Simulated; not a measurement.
Reactions of `BC=CCF`.

Computed with an electronic-structure code on PBE0-D4/def2-TZVP structures; ΔE is electronic, products minus reactants. CCSD(T)/CBS adds triple-zeta CCSD(T) − MP2 to the extrapolated MP2 energy (def2 sets, frozen cores). This one scheme is used for every species, atoms too. Double bonds are as drawn, so ΔE can hold a change between cis and trans. DFT in def2-TZVPP. Open shells (•) are unrestricted, without spin–orbit coupling. Spin–orbit coupling would lower the free atoms: a little for B, C, F. Elements past krypton have def2 core potentials. Bonds to Sn are less sure, by a few kJ/mol each and by 10 to 20 or more in all where they break to atoms, as the def2 sets lack core-valence functions. Each species was taken in one conformer, which may not be the lowest.

```
                                                       reaction  B2PLYP (kJ/mol)
`B/C=C/CF` + `[CH3][SnH2][CH3]` → `B[CH2][SnH2][CH3]` + `C=CCF`               -3
                            `B/C=C/CF` + H₂O → `B/C=C/CO` + H–F                7
                             `B/C=C/CF` → B• + 3 C• + F• + 6 H•             4340
            `B/C=C/CF` + `C#C[SiH2]O` → `BO[SiH2]C#C` + `C=CCF`             -108
                  `B/C=C/CF` + `COC(O)S` → `BSC(O)OC` + `C=CCF`              -79
                              `B/C=C/CF` + H₂ → `B/C=C/C` + H–F             -107
```

**Question.** Give the CCSD(T)/CBS values in the same order. (Estimate.)

**Answer.** The program gave: -11, 3, 4353, -108, -82, -113 kJ/mol.

Largest T1 diagnostic: 0.014, for B•.

Wall-clock times of runs on species here (2 to 13 atoms): PBE0-D4/def2-TZVPP single point (13 runs), 0.05 to 4 s each on 2 to 4 threads, plus one NVIDIA H100 GPU for one of the runs; PBE0-D4/def2-TZVP vibrational analysis (9 runs), 0.15 s to 2.5 min each on 2 to 4 threads. They ran on various AMD EPYC, Arm Neoverse and Intel Xeon processors (where recorded). Some hosts and some GPUs were shared, so the times are rough. The program was a development build.
